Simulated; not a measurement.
A basis-limit estimate, worked out

An elementary step of C3H12Si, closed shell (C₃H₁₀Si (C[SiH](C)C) + H₂ → C₂H₈Si (C[SiH2]C) + CH₄; bonds formed: Si1–H7, C2–H6; bonds broken: Si1–C2, H6–H7). “Start” is the structure reached by relaxing down from the saddle towards the reactants; PBE0-D4/def2-TZVP structures. The saddle:

```xyz
16
angstrom
Si 0.0184 -0.0082 -0.3043
C -1.0639 1.0449 1.2893
C -0.5919 -1.7012 -0.8035
C 1.7440 0.5751 -0.7162
H -0.8347 0.8995 -1.1770
H -0.1187 0.0708 1.3387
H 0.6624 -0.7247 1.1512
H -0.7862 2.0557 0.9920
H -2.0706 0.8055 0.9478
H -1.0376 0.9791 2.3858
H 0.1552 -2.4743 -0.6166
H -1.4893 -1.9560 -0.2321
H -0.8659 -1.6979 -1.8626
H 2.0030 1.4374 -0.0953
H 1.7875 0.8963 -1.7606
H 2.4883 -0.2020 -0.5366
```

Program: an electronic-structure code. Basis: def2-TZVPP and def2-QZVPP. Cores are frozen in the correlated methods.

Energies in eV:

| quantity | saddle | start |
| --- | --- | --- |
| Hartree–Fock, triple zeta (X = 3) | -11141.47383 | -11145.22419 |
| Hartree–Fock, quadruple zeta (X = 4) | -11141.90252 | -11145.64696 |
| MP2 correlation, X = 3 | -19.75846 | -19.12818 |
| MP2 correlation, X = 4 | -20.97493 | -20.33609 |
| CCSD(T) correlation, X = 3 | -22.25843 | -21.63489 |

**Question.** Work out the barrier at the basis limit: extrapolate Hartree–Fock as E(X) = E∞ + A exp(−7.88 √X) and the MP2 correlation as E(X) = E∞ + B X^−2.97 (the exponents that Neese and Valeev fitted for def2-TZVPP and QZVPP), then add CCSD(T) − MP2 in triple zeta.

**Answer.** Each step is linear, so take the differences first (saddle − start): Hartree–Fock 3.75036 (X = 3) and 3.74444 (X = 4); MP2 correlation -0.63028 and -0.63884; CCSD(T) correlation -0.62354.
Two points give E∞ = E(4) + w [E(4) − E(3)], with w = 1/(exp(7.88 (2 − √3)) − 1) = 0.1377 for Hartree–Fock and w = 1/((4/3)^2.97 − 1) = 0.7407 for the correlation.
Hartree–Fock: 3.74444 + 0.1377 × (-0.00592) = 3.7436 eV.
MP2 correlation: -0.63884 + 0.7407 × (-0.00856) = -0.6452 eV.
CCSD(T) − MP2: -0.62354 − (-0.63028) = 0.0067 eV.
Sum: 3.7436 + (-0.6452) + 0.0067 = 3.1051 eV, or 71.61 kcal/mol. Plain CCSD(T) in triple zeta gives 3.1268 eV, so the larger basis shifts the result by -0.0217 eV.

T1 diagnostic: at most 0.011.

For scale, one of the runs: CCSD(T)/def2-TZVPP, 303 basis functions, launched by `dft run in.yaml --threads 8 --pin off --events-out ev --progress --plain --max-ram 19148MiB`. Hardware: 8 CPU threads of an Arm Neoverse V1, shared host. Wall time 2.7 min; peak host memory 11 GiB.
